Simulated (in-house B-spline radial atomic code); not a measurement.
Whole-atom quantities along the 12-electron series, configuration [Ne] 3s2. Computed with a radial B-spline atomic code at the basis-set limit: non-relativistic Hartree-Fock, average of the configuration, point nuclei.

For ions that NIST doesn't list, the configuration is carried over from the isoelectronic series.

This level leaves out relativity, spin-orbit splitting included, which matters for heavy ions.

| ion | Z | E/Z² (Eh) | Σ<r²> (bohr²) | n(0)/Z³ (bohr⁻³) | Lamb diamagnetic shielding (ppm) | repulsion over attraction |
| --- | --- | --- | --- | --- | --- | --- |
| Ds98+ | 110 | -2.0168 | 0.062456 | 0.72513 | 8056.51 | 0.022426 |
| Rg99+ | 111 | -2.0176 | 0.061278 | 0.72525 | 8131.46 | 0.022227 |
| Cn100+ | 112 | -2.0185 | 0.060134 | 0.72538 | 8206.4 | 0.022031 |
| Fl102+ | 114 | -2.0201 | 0.057939 | 0.72563 | 8356.3 | 0.02165 |
| Mc103+ | 115 | ? | ? | ? | ? | ? |
| Lv104+ | 116 | ? | ? | ? | ? | ? |
| Ts105+ | 117 | -2.0224 | 0.054866 | 0.72598 | 8581.14 | 0.021103 |
| Og106+ | 118 | -2.0231 | 0.053895 | 0.7261 | 8656.08 | 0.020927 |

Q: Fill in the row of Mc103+.

A: E/Z² (Eh): -2.0208; Σ<r²> (bohr²): 0.056887; n(0)/Z³ (bohr⁻³): 0.72575; Lamb diamagnetic shielding (ppm): 8431.24; repulsion over attraction: 0.021465.

Q: Fill in the row of Lv104+.

A: E/Z² (Eh): -2.0216; Σ<r²> (bohr²): 0.055862; n(0)/Z³ (bohr⁻³): 0.72587; Lamb diamagnetic shielding (ppm): 8506.19; repulsion over attraction: 0.021282.

Q: With what power of Z does the column «Σ<r²> (bohr²)» change over this range?

A: A fit of the logarithm of its size against log Z from Z = 110 to 118 has slope -2.10. Unscreened non-relativistic hydrogenic orbitals would give -2.

Cost: 8 timed runs behind this took 0.02 to 0.04 s of wall time each (median 0.03 s), on one thread (processor not recorded).
